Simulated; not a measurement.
Values are calculated unless marked as measured or tabulated.
All-electron atom: neutral meitnerium in [Rn] 5f14 6d7 7s2 (a chosen configuration; the ground configuration is not known).

Code: a radial shooting solver on a logarithmic mesh with Libxc functionals. Model: Dirac Kohn-Sham, LDA (Slater exchange, Perdew-Wang correlation), spin-unpolarised, spherical densities, finite nucleus; open shells fill j = l - 1/2 first; Fermi nuclear charge, rms radius 6.02 fm (estimated from 0.836 A^(1/3) + 0.57 fm).

Energy parts (eV):
total: -1195377.29
kinetic: 1655382.87
electron-nucleus: -3264079.73
Hartree: 430838.44
exchange-correlation: -17518.87

Orbitals (lengths in bohr, moments of r in powers of bohr; r(max) is where P^2 peaks):
| orbital | occ. | eigenvalue (eV) | r(max) | <r^4> | <1/r> |
|---|---|---|---|---|---|
| 1s1/2 | 2 | -177655.6 | 0.005683 | 7.451e-08 | 173.4 |
| 2s1/2 | 2 | -35612.35 | 0.03654 | 9.111e-06 | 46.01 |
| 2p1/2 | 2 | -34668.76 | 0.02425 | 4.815e-06 | 46.49 |
| 2p3/2 | 4 | -25382.94 | 0.03573 | 0.00001329 | 27.82 |
| 3s1/2 | 2 | -9460.015 | 0.1048 | 0.0003268 | 16.24 |
| 3p1/2 | 2 | -8998.604 | 0.09548 | 0.0002649 | 16.27 |
| 3p3/2 | 4 | -6768.199 | 0.1178 | 0.0005507 | 11.29 |
| 3d3/2 | 4 | -6038.270 | 0.08922 | 0.0003332 | 11.20 |
| 3d5/2 | 6 | -5643.579 | 0.09477 | 0.0004027 | 10.41 |
| 4s1/2 | 2 | -2651.816 | 0.2320 | 0.006185 | 6.930 |
| 4p1/2 | 2 | -2427.783 | 0.2262 | 0.005986 | 6.853 |
| 4p3/2 | 4 | -1799.379 | 0.2674 | 0.01128 | 5.153 |
| 4d3/2 | 4 | -1447.782 | 0.2534 | 0.01080 | 4.988 |
| 4d5/2 | 6 | -1343.298 | 0.2642 | 0.01262 | 4.708 |
| 4f5/2 | 6 | -880.6057 | 0.2167 | 0.01060 | 4.491 |
| 4f7/2 | 8 | -850.2203 | 0.2213 | 0.01140 | 4.387 |
| 5s1/2 | 2 | -663.5468 | 0.4638 | 0.09188 | 3.196 |
| 5p1/2 | 2 | -564.9085 | 0.4688 | 0.1014 | 3.094 |
| 5p3/2 | 4 | -388.3931 | 0.5476 | 0.1922 | 2.431 |
| 5d3/2 | 4 | -244.1871 | 0.5689 | 0.2640 | 2.223 |
| 5d5/2 | 6 | -218.8316 | 0.5918 | 0.3132 | 2.107 |
| 5f5/2 | 6 | -51.5890 | 0.6495 | 0.8369 | 1.700 |
| 5f7/2 | 8 | -46.6651 | 0.6630 | 0.9364 | 1.654 |
| 6s1/2 | 2 | -110.9089 | 0.9347 | 1.778 | 1.387 |
| 6p1/2 | 2 | -77.1337 | 0.9878 | 2.491 | 1.271 |
| 6p3/2 | 4 | -43.5875 | 1.190 | 5.881 | 0.9840 |
| 6d3/2 | 4 | -7.2918 | 1.487 | 33.92 | 0.6886 |
| 6d5/2 | 3 | -5.0954 | 1.590 | 53.47 | 0.6263 |
| 7s1/2 | 2 | -8.2187 | 2.285 | 109.6 | 0.4720 |

The highest occupied level is 6d5/2 at -5.095 eV. The density falls to 0.001 e/bohr^3 at r = 4.54 bohr. Summed over all electrons, <r^2> = 81.90 bohr^2, which gives a Langevin (diamagnetic) susceptibility term of -64.9 x 10^-6 cm^3/mol. The electron density at the nucleus is 2.662e+07 e/bohr^3.

Timing: the calculation behind this needed 0.24 s on one thread (processor not recorded).
